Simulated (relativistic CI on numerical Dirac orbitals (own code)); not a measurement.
# Radial parameters of Md¹⁴⁺

Method of calculation: Dirac-Coulomb-Breit CI, orbitals from a KLI potential per configuration, a model potential for QED, unscaled Slater integrals (own radial code, finite nucleus).

Slater integrals F^k, G^k are unscaled and averaged over j, outside the closed core [Xe] 4f14 5d10; ζ comes from projecting the Hamiltonian with its Breit term on Σ l·s of the shell.

- 5f6 6s2 6p: F^2(5f,5f) = 121130, F^4(5f,5f) = 81440, F^6(5f,5f) = 60755, ζ(5f) = 6413.7, F^2(5f,6p) = 80733, G^2(5f,6p) = 41108, G^4(5f,6p) = 33291, ζ(6p) = 154220 cm⁻¹; <r>(5f) = 0.8461, <r^2>(5f) = 0.8193, <r>(6p) = 1.226, <r^2>(6p) = 1.669 (bohr units).
- 5f8 6s: F^2(5f,5f) = 119580, F^4(5f,5f) = 80316, F^6(5f,5f) = 59872, ζ(5f) = 6026.4, G^3(5f,6s) = 53882 cm⁻¹; <r>(5f) = 0.8573, <r^2>(5f) = 0.8412, <r>(6s) = 1.088, <r^2>(6s) = 1.311 (bohr units).
- 5f6 6s2 7s: F^2(5f,5f) = 121940, F^4(5f,5f) = 82063, F^6(5f,5f) = 61253, ζ(5f) = 6393.8, G^3(5f,7s) = 9536.7 cm⁻¹; <r>(5f) = 0.8413, <r^2>(5f) = 0.8093, <r>(7s) = 1.87, <r^2>(7s) = 3.861 (bohr units).

Averages of the first 3 configurations, taken without configuration mixing, which lowers the lowest level and can move excited configurations by several eV; other configurations of the list can lie among them:

| Configuration | Parity | States | Average energy above the lowest level (eV) |
| --- | --- | --- | --- |
| 5f6 6s2 6p | odd | 18018 | 35.4 |
| 5f8 6s | even | 6006 | 67.4 |
| 5f6 6s2 7s | even | 6006 | 119.0 |

Timing: the run behind this took 2.1 s of wall time on one thread (processor not recorded).
